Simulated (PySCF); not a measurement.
C₄F₁₂Sn, SMILES F[C](F)(F)[Sn]([C](F)(F)F)([C](F)(F)F)[C](F)(F)F (GFN2-xTB optimised geometry):

```
17

F     -0.263    -1.802     2.988
C     -1.108    -2.070     1.996
F     -2.317    -1.651     2.360
F     -1.157    -3.389     1.839
Sn    -0.385    -0.969     0.000
C     -1.117    -2.037    -2.010
F     -0.294    -3.025    -2.350
F     -2.339    -2.543    -1.882
F     -1.137    -1.155    -3.006
C      2.003    -0.969     0.000
F      2.477    -0.911    -1.241
F      2.491     0.067     0.677
F      2.462    -2.083     0.564
C     -1.285     1.244     0.000
F     -0.509     2.083    -0.680
F     -2.491     1.248    -0.563
F     -1.408     1.708     1.240
```

Level of theory: PySCF with B3LYP/def2-SVP, def2 effective core potentials past Kr.

Q: What are the frontier orbital energies and the dipole moment?

A: HOMO-2 -8.68 eV, HOMO-1 -8.66 eV, HOMO -8.60 eV, LUMO -2.75 eV, LUMO+1 -1.37 eV; dipole moment 0.09 D.

On the same geometry PBE/def2-SVP, def2 effective core potentials past Kr (PySCF) gives HOMO-2 -7.33 eV, HOMO-1 -7.31 eV, HOMO -7.26 eV, LUMO -3.01 eV, LUMO+1 -1.73 eV; dipole moment 0.08 D.
